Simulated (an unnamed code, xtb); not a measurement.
## CH4GaInSi: which of two structures lies lower

We compare X, a singlet given by its coordinates, with Y, a singlet given by its coordinates. Both are isolated molecules in the gas phase, relaxed with r2SCAN-D4/def2-SVP.

X (Å):

```xyz
8

C     0.5351   -0.0022    0.4041
Ga    1.1705   -1.5310   -0.2226
In    1.0569    2.0093   -0.3901
Si   -0.6360    0.3216    1.7790
H    -2.0203   -0.2287    1.5983
H    -0.1745   -0.1046    3.1418
H     1.8611   -2.6963   -0.9458
H    -0.8092    1.8267    1.8647
```

Close contacts (Å): C1–Ga2 1.77, C1–In3 2.22, C1–Si4 1.83, In3–Si4 3.23, Ga2–H7 1.54, Si4–H5 1.50, Si4–H6 1.50, Si4–H8 1.52.

Y (Å):

```xyz
8

C    -0.4397    0.1975    1.1670
Ga   -2.1604    0.4084    0.1663
In    0.8395    1.8933    2.0181
Si    0.8013   -0.6143    0.0542
H     2.0923    0.1889    0.0176
H     0.3368   -0.6076   -1.3789
H    -0.6928   -0.3715    2.0868
H     1.1942   -2.0148    0.4073
```

Close contacts (Å): C1–Ga2 2.00, C1–In3 2.29, C1–Si4 1.85, In3–Si4 3.19, C1–H7 1.11, Si4–H5 1.52, Si4–H6 1.51, Si4–H8 1.50.

Problem. Estimate which is lower in electronic energy at CCSD(T)/def2-SVP + ΔMP2/def2-TZVPP, and by roughly how much.

Solution. The CCSD(T)/def2-SVP + ΔMP2/def2-TZVPP calculation puts structure Y lower, by 100.6 kJ/mol.

How the difference moves with the method:

```tsv
level	geometry	E(Y) − E(X) (kJ/mol)	departure from the last row (kJ/mol)	job, with rough time for the two
r2SCAN-D4/def2-SVP	r2SCAN-D4/def2-SVP	−99.9	+0.8	optimisation, 26 s
HF/def2-SVP	r2SCAN-D4/def2-SVP	−130.8	−30.1	part of the CCSD(T) run
MP2/def2-SVP	r2SCAN-D4/def2-SVP	−84.3	+16.4	part of the CCSD(T) run
CCSD(T)/def2-SVP	r2SCAN-D4/def2-SVP	−103.9	−3.3	single point
CCSD(T)/def2-SVP + ΔMP2/def2-TZVPP	r2SCAN-D4/def2-SVP	−100.6		single point, 32 s
```

None of the levels shown reverses the order. The largest departure from CCSD(T)/def2-SVP + ΔMP2/def2-TZVPP is that of HF/def2-SVP, 30.1 kJ/mol. Levels run at GFN2-xTB geometries aren't shown. The last row adds to CCSD(T) the change of the MP2 difference between the two basis sets, here +3.3 kJ/mol.

With harmonic frequencies from r2SCAN-D4/def2-SVP (ideal gas, rigid rotor, one conformer each, 400 K, 1 atm): the zero-point term adds +6.1 kJ/mol; ΔH is −94.9 and ΔG −94.9 kJ/mol.

The correlated steps freeze 19 core orbitals; the filled d shell of Ga and In is correlated, in a basis made for valence electrons. Atoms past krypton carry core potentials in the def2 sets and no spin–orbit term is included. Mirror images aren't counted in ΔG. Codes used: unnamed code; the last row on 2 threads of Intel(R) Xeon(R) Platinum 8375C CPU @ 2.90GHz (Ice Lake) on a shared host.

Run times: 12 timed runs behind this (inputs of 8 atoms) needed 0.65 to 83 s of wall time each (median 8.1 s), on 2 threads of Intel Xeon Platinum 8375C (Ice Lake). The machines were shared with other jobs. The unnamed code was a development build.
